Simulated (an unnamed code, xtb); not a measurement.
One start relaxed at several levels (xtb for GFN2-xTB, else the unnamed code in def2-TZVP; the unnamed code runs restricted): SiH(SiH3)3, start shape: tetrahedral.

```xyz
14

Si     0.2021     0.4283     0.4509
H      0.6534     1.3851     1.4579
Si    -0.1467     1.5135    -1.5276
H      0.1597     2.9521    -1.3628
H      0.7341     0.9383    -2.5685
H     -1.5605     1.3546    -1.9356
Si    -1.7467    -0.5409     1.1413
H     -2.5628    -0.9042    -0.0387
H     -1.4422    -1.7597     1.9238
H     -2.5000     0.4121     1.9867
Si     1.7941    -1.1833     0.1646
H      1.7439    -1.6856    -1.2266
H      3.1316    -0.6097     0.4334
H      1.5399    -2.3007     1.1013
```
Charge 0, spin multiplicity 1.

The start has about Cs symmetry, which a relaxation tends to keep; saddle points are then followed down their imaginary modes, and whether a run stops on one can hang on numerical noise. Bonds are judged by distance (1.2 times the sum of covalent radii, 1.32 for bridging hydrogen, 1.5 where pieces are held stiffly; atoms across a flat four-ring of two O, N, S or halogen bridges, and doubly bridged s-block atoms, are not joined).

```json
[
 {"level": "GFN2-xTB", "first stationary point": "minimum", "lowering from it (kcal/mol)": "0.0", "final structure": "same bonds, tetrahedral", "point group": "C3v", "Si–Si bonds (Å)": "2.328", "Si–H bonds (Å)": "1.465 to 1.484", "lowest mode (cm⁻¹)": "33", "rough cost (core-s, shared machine)": "-"},
 {"level": "PBE", "first stationary point": "first-order saddle, 85i cm⁻¹", "lowering from it (kcal/mol)": "0.8", "final structure": "same bonds, tetrahedral", "point group": "C3v", "Si–Si bonds (Å)": "2.350", "Si–H bonds (Å)": "1.497 to 1.503", "lowest mode (cm⁻¹)": "74", "rough cost (core-s, shared machine)": "700"},
 {"level": "PBE0", "first stationary point": "first-order saddle, 87i cm⁻¹", "lowering from it (kcal/mol)": "0.8", "final structure": "same bonds, tetrahedral", "point group": "C3v", "Si–Si bonds (Å)": "2.341", "Si–H bonds (Å)": "1.488 to 1.493", "lowest mode (cm⁻¹)": "75", "rough cost (core-s, shared machine)": "1000"}
]
```
